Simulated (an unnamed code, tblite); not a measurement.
Removing and adding an electron: Cu(CNMe)Cl (C₂H₃ClCuN). The state is a singlet with charge 0. Geometry: r2SCAN-D4/def2-SVP. The unnamed code, gas phase; energy differences of separate SCF runs; the oxidised species was run as a doublet alone; the reduced species was run as a doublet alone.

Cartesian coordinates in Å:
```
Cu 2.652 0.168 0.013
C 0.870 0.055 0.004
N -0.303 -0.019 -0.002
C -1.707 -0.108 -0.008
H -2.027 -1.055 0.452
H -2.083 -0.069 -1.042
H -2.141 0.729 0.560
Cl 4.738 0.299 0.023
```

The xTB rows come from tblite. HOMO above LUMO, or a gap near zero within one spin, warns that the state may not be the lowest or that an electron is smeared out.

```csv
level,−HOMO (eV),vertical IE (eV),−LUMO (eV),vertical EA (eV),HOMO–LUMO gap (eV),IE − EA (eV),remarks
GFN1-xTB,10.88,13.68,8.10,4.94,2.78,8.73,–
PBE-D4/def2-TZVP,5.75,9.02,2.14,–,3.61,–,gap within one spin near zero (+1 doublet)
PBE-D4/def2-TZVPD,5.87,–,2.25,-0.15,3.62,–,"HOMO above zero (-1 doublet), gap within one spin near zero (-1 doublet)"
r2SCAN-D4/def2-TZVP,5.99,9.08,1.98,–,4.01,–,–
```

Q: Estimate the rows for GFN2-xTB, r2SCAN-D4/def2-TZVPD, PBE0-D4/def2-TZVP, PBE0-D4/def2-TZVPD.

A: 
```json
{"level": "GFN2-xTB", "−HOMO (eV)": "10.02", "vertical IE (eV)": "13.16", "−LUMO (eV)": "7.64", "vertical EA (eV)": "4.04", "HOMO–LUMO gap (eV)": "2.38", "IE − EA (eV)": "9.12", "remarks": "–"}
{"level": "r2SCAN-D4/def2-TZVPD", "−HOMO (eV)": "6.07", "vertical IE (eV)": "–", "−LUMO (eV)": "2.06", "vertical EA (eV)": "-0.26", "HOMO–LUMO gap (eV)": "4.01", "IE − EA (eV)": "–", "remarks": "HOMO above zero (-1 doublet)"}
{"level": "PBE0-D4/def2-TZVP", "−HOMO (eV)": "6.97", "vertical IE (eV)": "9.14", "−LUMO (eV)": "1.25", "vertical EA (eV)": "–", "HOMO–LUMO gap (eV)": "5.72", "IE − EA (eV)": "–", "remarks": "–"}
{"level": "PBE0-D4/def2-TZVPD", "−HOMO (eV)": "7.07", "vertical IE (eV)": "–", "−LUMO (eV)": "1.38", "vertical EA (eV)": "-0.28", "HOMO–LUMO gap (eV)": "5.69", "IE − EA (eV)": "–", "remarks": "HOMO above zero (-1 doublet)"}
```

   A HOMO above zero means that the electron is unbound at that level or that self-interaction error raises the level; the energy of removing that electron tells which. Raw xTB energy differences between charge states are shifted by several eV; the methods need an empirical correction for them. A negative affinity means that the extra electron isn't bound; its size then hangs on the basis.

Wall times with 8 atoms in the input: PBE-D4/def2-TZVPD single point in the unnamed code (2 runs), 2.9 to 18 s each on 4 threads; PBE-D4/def2-TZVP single point in the unnamed code (2 runs), 2.5 to 26 s each on 4 threads; PBE0-D4/def2-TZVP single point in the unnamed code (2 runs), 3.1 to 33 s each on 4 threads; r2SCAN-D4/def2-TZVPD single point in the unnamed code (2 runs), 6 to 67 s each on 4 threads; PBE0-D4/def2-TZVPD single point in the unnamed code (2 runs), 4 s to 1.7 min each on 4 threads; r2SCAN-D4/def2-TZVP single point in the unnamed code (2 runs), 4.5 s to 2 min each on 4 threads. They ran on Arm Neoverse V1. Each time covers all that its run computed. The hosts were shared with other jobs. The unnamed code was a development build.
